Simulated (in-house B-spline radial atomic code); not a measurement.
# Sg II (Sg+): [Ar] 3d10 4s2 (4p1/2)2 (4p3/2)3 4d10 4f14 5s2 5p6 5d10 5f14 6s2 6p6 6d4 7s2 (with a hole in an inner shell)

Computed with a radial B-spline atomic code at the basis-set limit: Dirac-Kohn-Sham relativistic LDA, spherical fractional occupations, Fermi nucleus of rms radius 5.96664 fm.

Z_r = [3n² - l(l+1)]/(2<r>); Z_e = n√(-2ε); the last column is Slater's effective charge. Values are occupation-weighted means over j. An effective charge above Z reflects the relativistic contraction of the inner shells.

```json
{"shell": "1s", "electrons": "2", "ε (eV)": "-163750", "<r> (bohr)": "0.01095", "Z_r": "137.03", "Z_e": "109.70", "Slater": "105.70"}
{"shell": "2s", "electrons": "2", "ε (eV)": "-32462", "<r> (bohr)": "0.04496", "Z_r": "133.45", "Z_e": "97.69", "Slater": "101.85"}
{"shell": "2p", "electrons": "6", "ε (eV)": "-26318", "<r> (bohr)": "0.04364", "Z_r": "114.57", "Z_e": "87.96", "Slater": "101.85"}
{"shell": "3s", "electrons": "2", "ε (eV)": "-8595.7", "<r> (bohr)": "0.1181", "Z_r": "114.29", "Z_e": "75.41", "Slater": "94.75"}
{"shell": "3p", "electrons": "6", "ε (eV)": "-6907", "<r> (bohr)": "0.1243", "Z_r": "100.55", "Z_e": "67.59", "Slater": "94.75"}
{"shell": "3d", "electrons": "10", "ε (eV)": "-5390.2", "<r> (bohr)": "0.1161", "Z_r": "90.45", "Z_e": "59.71", "Slater": "84.85"}
{"shell": "4s", "electrons": "2", "ε (eV)": "-2398.7", "<r> (bohr)": "0.2534", "Z_r": "94.71", "Z_e": "53.11", "Slater": "78.60"}
{"shell": "4p", "electrons": "5", "ε (eV)": "-1873.3", "<r> (bohr)": "0.2736", "Z_r": "84.07", "Z_e": "46.94", "Slater": "78.60"}
{"shell": "4d", "electrons": "10", "ε (eV)": "-1280.1", "<r> (bohr)": "0.2882", "Z_r": "72.87", "Z_e": "38.80", "Slater": "67.85"}
{"shell": "4f", "electrons": "14", "ε (eV)": "-793.48", "<r> (bohr)": "0.2753", "Z_r": "65.37", "Z_e": "30.55", "Slater": "56.45"}
{"shell": "5s", "electrons": "2", "ε (eV)": "-596.54", "<r> (bohr)": "0.5047", "Z_r": "74.31", "Z_e": "33.11", "Slater": "49.20"}
{"shell": "5p", "electrons": "6", "ε (eV)": "-407.63", "<r> (bohr)": "0.5702", "Z_r": "64.01", "Z_e": "27.37", "Slater": "49.20"}
{"shell": "5d", "electrons": "10", "ε (eV)": "-212.09", "<r> (bohr)": "0.6553", "Z_r": "52.65", "Z_e": "19.74", "Slater": "35.85"}
{"shell": "6s", "electrons": "2", "ε (eV)": "-103.65", "<r> (bohr)": "1.071", "Z_r": "50.41", "Z_e": "16.56", "Slater": "17.35"}
{"shell": "6p", "electrons": "6", "ε (eV)": "-55.902", "<r> (bohr)": "1.326", "Z_r": "39.96", "Z_e": "12.16", "Slater": "17.35"}
{"shell": "5f", "electrons": "14", "ε (eV)": "-46.722", "<r> (bohr)": "0.8329", "Z_r": "37.82", "Z_e": "9.27", "Slater": "24.45"}
{"shell": "7s", "electrons": "2", "ε (eV)": "-14.92", "<r> (bohr)": "2.728", "Z_r": "26.94", "Z_e": "7.33", "Slater": "4.45"}
{"shell": "6d", "electrons": "4", "ε (eV)": "-13.444", "<r> (bohr)": "2.055", "Z_r": "24.82", "Z_e": "5.96", "Slater": "5.95"}
```

The least bound orbital is 6d5/2 at -12.71 eV, while the most diffuse is 7s1/2 (<r> = 2.728 bohr against 2.111 bohr): energy order and size order differ. The part-filled 4p shell lies below the filled 7s shell in orbital energy.

For the 1s electron the small component carries 17.7 % of the norm, the zero-frequency Breit interaction raises the level by 841.9 eV, self-energy by 636.5 eV, and vacuum polarisation lowers it by 200.2 eV.

Timing: the run behind this needed 1.9 s (wall time) on one thread (processor not recorded).
